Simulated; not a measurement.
Wavefunction ladder for CH6AlNO

```xyz
10

N    -1.324   -1.347    0.595
Al    0.131   -0.683   -0.172
C     0.237    1.163   -0.757
O     0.885    1.007    0.604
H    -2.187   -0.852    0.743
H    -1.368   -2.257    1.021
H     1.360   -1.642   -0.460
H     0.982    1.484   -1.484
H    -0.539    1.918   -0.655
H     1.823    1.210    0.565
```

The species carries charge 0 and has multiplicity 1. The bonds changed during the relaxation, so this is another structure than the one it started from. The geometry is a stationary point of PBE0-D4/def2-TZVP. It is one conformer, not always the lowest. Frozen core, restricted reference, the Gaussian-basis code of the program. CBS rows extrapolate triple and quadruple zeta; past MP2 they add the triple-zeta difference.

```json
{"basis": "def2-SVP", "HF (Eh)": "-412.39667", "MP2 corr.": "-0.56860"}
{"basis": "def2-TZVPP", "HF (Eh)": "-412.69107", "MP2 corr.": "-0.71559"}
{"basis": "def2-QZVPP", "HF (Eh)": "-412.70705", "MP2 corr.": "-0.76824"}
```

(1) Estimate the CCSD correlation energy and the (T) correction in each basis where they were run (hartree).

Results:

(1) 
```json
{"basis": "def2-SVP", "CCSD corr.": "-0.60859", "(T)": "-0.01502"}
{"basis": "def2-TZVPP", "CCSD corr.": "-0.74697", "(T)": "-0.02739"}
{"basis": "CBS(def2)", "CCSD corr.": "-0.83862", "(T)": "as TZ"}
```

Wall-clock times of runs on this molecule (10 atoms): PBE0-D4/def2-SVP single point, 2 s; PBE0-D4/def2-TZVPP single point, 6 s; PBE0-D4/def2-QZVPP single point, 17 s; MP2/def2-QZVPP single point, 39 s; PBE0-D4/def2-TZVP relaxation, 64 s; PBE0-D4/def2-TZVP vibrational analysis, 4 min. They ran on 2 threads of Arm Neoverse N1. The hosts were shared with other jobs. The program was a development build.
